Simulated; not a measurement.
**Nudged elastic band run: Cl₂GaH₃**

input.yaml

```yaml
crystal:
  periodic: [false, false, false]
  atoms:
    - { symbol: Ga, position_ang: [-0.009308, 0.286021, 0.137141] }
    - { symbol: Cl, position_ang: [-0.092116, 0.869163, 2.228978] }
    - { symbol: H, position_ang: [1.333584, -0.044196, -0.583187] }
    - { symbol: Cl, position_ang: [-1.909586, 0.308995, -0.911625] }
    - { symbol: H, position_ang: [-0.227344, -2.486522, 0.63398] }
    - { symbol: H, position_ang: [-0.118731, -2.188261, 1.333113] }
basis:
  gaussian: { orbitals: def2-SVP }
hamiltonian:
  xc: blyp
  dispersion: d4
neb:
  order_check: false
  images: 3
  f_tol: 0.05
  max_iterations: 60
  climbing: false
  final_atoms:
    - { symbol: Ga, position_ang: [0.29002135, -0.88548819, -0.236974] }
    - { symbol: Cl, position_ang: [-0.05339947, -0.12043528, 2.44262423] }
    - { symbol: H, position_ang: [1.35853294, 0.1817913, -0.65971836] }
    - { symbol: Cl, position_ang: [-1.82690681, -0.12292032, -0.40993339] }
    - { symbol: H, position_ang: [0.36558992, -2.43991615, -0.04372864] }
    - { symbol: H, position_ang: [-1.15733893, 0.13216864, 1.74613017] }
  initial_path:
    images:
      - { positions_ang: [[-0.009308, 0.286021, 0.137141], [-0.092116, 0.869163, 2.228978], [1.333584, -0.044196, -0.583187], [-1.909586, 0.308995, -0.911625], [-0.227344, -2.486522, 0.63398], [-0.118731, -2.188261, 1.333113]] }
      - { positions_ang: [[0.00015422, 0.13836843, 0.06510112], [-0.04014152, 0.44632406, 2.40591549], [1.35094738, -0.04430773, -0.68795358], [-1.92019718, 0.16074952, -1.01863438], [-0.24463063, -2.12093126, 0.61955717], [-0.16963327, -1.83500302, 1.45441418]] }
      - { positions_ang: [[0.00961644, -0.00928414, -0.00693875], [0.01183295, 0.02348511, 2.58285299], [1.36831076, -0.04441946, -0.79272016], [-1.93080836, 0.01250405, -1.12564377], [-0.26191726, -1.75534052, 0.60513433], [-0.22053553, -1.48174503, 1.57571537]] }
      - { positions_ang: [[0.1498189, -0.44738617, -0.12195638], [-0.02078326, -0.04847508, 2.51273861], [1.36342185, 0.06868592, -0.72621926], [-1.87885758, -0.05520814, -0.76778858], [0.05183633, -2.09762834, 0.28070285], [-0.68893723, -0.6747882, 1.66092277]] }
      - { positions_ang: [[0.29002135, -0.88548819, -0.236974], [-0.05339947, -0.12043528, 2.44262423], [1.35853294, 0.1817913, -0.65971836], [-1.82690681, -0.12292032, -0.40993339], [0.36558992, -2.43991615, -0.04372864], [-1.15733893, 0.13216864, 1.74613017]] }
```

Run as:

```bash
$ dft run input.yaml --threads 2 --pin off --max-ram 3072MiB --backend cpu --events-out ev --progress --plain --runs-dir out
```

Output, in part (warnings, iteration lines, the closing report on the highest movable image, with atoms numbered from 0):

```
NEB end point (image 0): max|allowed force component| = 1.591e-2 eV/Å (the criterion of neb.relax_end_points is 1.000e-2)
NEB end point (image 4): max|allowed force component| = 1.024e-2 eV/Å (the criterion of neb.relax_end_points is 1.000e-2)
NEB iter   1: max|band force component| = 2.816e0 eV/Å  barrier→ = 1.7638 eV  barrier← = 1.0578 eV  Δτ_max = 0.2000 Å  (119 SCF iters)
NEB iter   2: max|band force component| = 1.033e0 eV/Å  barrier→ = 1.1938 eV  barrier← = 0.4877 eV  Δτ_max = 0.1973 Å  (88 SCF iters)
NEB iter   3: max|band force component| = 9.432e-1 eV/Å  barrier→ = 1.4732 eV  barrier← = 0.7671 eV  Δτ_max = 0.1979 Å  (86 SCF iters)
NEB iter   4: max|band force component| = 1.124e0 eV/Å  barrier→ = 1.4209 eV  barrier← = 0.7148 eV  Δτ_max = 0.0996 Å  (83 SCF iters)
NEB iter   5: max|band force component| = 8.877e-1 eV/Å  barrier→ = 1.2247 eV  barrier← = 0.5186 eV  Δτ_max = 0.0994 Å  (74 SCF iters)
NEB iter   6: max|band force component| = 5.186e-1 eV/Å  barrier→ = 1.0805 eV  barrier← = 0.3744 eV  Δτ_max = 0.1976 Å  (74 SCF iters)
NEB iter   7: max|band force component| = 1.108e0 eV/Å  barrier→ = 0.9936 eV  barrier← = 0.2876 eV  Δτ_max = 0.0978 Å  (76 SCF iters)
NEB iter   8: max|band force component| = 2.679e-1 eV/Å  barrier→ = 0.9406 eV  barrier← = 0.2346 eV  Δτ_max = 0.1915 Å  (75 SCF iters)
NEB iter   9: max|band force component| = 6.862e-1 eV/Å  barrier→ = 0.9354 eV  barrier← = 0.2293 eV  Δτ_max = 0.0784 Å  (75 SCF iters)
NEB iter  10: max|band force component| = 3.107e-1 eV/Å  barrier→ = 0.9070 eV  barrier← = 0.2009 eV  Δτ_max = 0.0979 Å  (73 SCF iters)
NEB iter  11: max|band force component| = 5.954e-1 eV/Å  barrier→ = 0.9124 eV  barrier← = 0.2063 eV  Δτ_max = 0.0490 Å  (75 SCF iters)
NEB iter  12: max|band force component| = 9.795e-2 eV/Å  barrier→ = 0.8820 eV  barrier← = 0.1760 eV  Δτ_max = 0.0676 Å  (73 SCF iters)
NEB iter  13: max|band force component| = 1.626e-1 eV/Å  barrier→ = 0.8766 eV  barrier← = 0.1705 eV  Δτ_max = 0.0204 Å  (75 SCF iters)
NEB iter  14: max|band force component| = 5.481e-2 eV/Å  barrier→ = 0.8743 eV  barrier← = 0.1683 eV  Δτ_max = 0.0030 Å  (76 SCF iters)
NEB iter  15: max|band force component| = 2.177e-2 eV/Å  barrier→ = 0.8743 eV  barrier← = 0.1683 eV  Δτ_max = 0.0000 Å  (130 SCF iters)
Total energy: -77460.42419264 eV, -2846.6180845181 hartree
Atom 0 at     0.022183    -0.573464    -0.349471 Å, force     0.006106    -0.046193    -0.044965 eV/Å
Atom 1 at    -0.169850     0.093483     2.423363 Å, force     0.011766    -0.001740     0.014408 eV/Å
Atom 2 at     1.331666     0.222208    -0.691509 Å, force    -0.008847     0.017156     0.000364 eV/Å
Atom 3 at    -1.858892     0.257397    -1.117955 Å, force     0.005872     0.004584     0.005886 eV/Å
Atom 4 at    -0.104786    -2.045827     0.221302 Å, force     0.009611    -0.000766    -0.070285 eV/Å
Atom 5 at    -0.243822    -1.208597     2.352671 Å, force    -0.024509     0.026959     0.094593 eV/Å
Dipole moment:     0.285898    -0.271203     0.465730 e Å
```

The forces met the threshold. No image climbed, so the highest image needn't sit at the top of the path. So few images can step over the top or miss a turn of the path. The orbitals stay closed-shell, which can raise the energy where a bond breaks towards radicals; this wasn't checked here.

Final band (atoms are numbered from 1 in the order of the input):

```tsv
image	path coordinate (Å)	energy (kJ/mol)	H5–H6 (Å)	Ga1–H5 (Å)	Cl2–H6 (Å)
0	0.00	0.0	0.77	2.83	3.19
1	1.16	83.3	0.95	1.99	1.96
2	2.32	84.4	2.29	1.58	1.31
3	3.48	79.0	3.23	1.57	1.30
4	4.64	68.1	3.48	1.57	1.33
```

The run took 45 s on 2 threads of Arm Neoverse V2 (shared host), peak memory 0.13 GiB.
